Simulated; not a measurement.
Reaction (formal exchange of groups at the Al–C bond): `C[O][Al]([OH])[CH2]Cl` + `CCOCC` → `C[O][Al]([CH3])[OH]` + `CCOCCCl`

Gas-phase electronic energies from the program, PBE0-D4/def2-TZVP geometries. CCSD(T)/CBS adds triple-zeta CCSD(T) − MP2 to the extrapolated MP2 energy (def2 sets, frozen cores). Functionals use def2-TZVPP. B3LYP here is the variant with VWN-RPA as its local correlation; programs differ in this. One conformer a species, not always the lowest.

```csv
level,ΔE (kJ/mol),difference from CCSD(T)/CBS
PBE-D4,-13.5,1.5
r2SCAN-D4,-14.1,0.9
PBE0-D4,-14.0,1.0
B3LYP-D4,-12.2,2.8
ωB97X-V,-14.4,0.6
ωB97M-V,-14.4,0.6
B2PLYP,-15.0,0.0
PBE,-14.9,0.1
r2SCAN,-14.4,0.6
PBE0,-15.4,-0.4
B3LYP,-14.6,0.4
HF/def2-TZVPP,-14.7,0.3
MP2/def2-TZVPP,-16.3,-1.3
SCS-MP2/def2-TZVPP,-15.1,-0.1
CCSD/def2-TZVPP,-14.9,0.1
CCSD(T)/def2-TZVPP,-14.8,0.2
HF/def2-QZVPP,-14.8,0.2
MP2/def2-QZVPP,-16.5,-1.5
SCS-MP2/def2-QZVPP,-15.4,-0.4
HF/CBS(def2),-14.8,0.2
MP2/CBS(def2),-16.6,-1.6
CCSD/CBS(def2),-15.1,-0.1
CCSD(T)/CBS,-15.0,0
```

Largest T1 diagnostic among the species: 0.012.

CCSD(T)/CBS has its own doubt, a few kJ/mol and more with outer-core shells, so smaller differences from it don't rank the levels.

Wall times of runs on species here: PBE0-D4/def2-TZVP vibrational analysis (3 runs), 1.9 to 2.4 min each. They ran on 2 to 4 threads of various AMD EPYC, Arm Neoverse and Intel Xeon processors, plus one NVIDIA H100 GPU for one of the runs. Shared hosts and GPUs; development build.
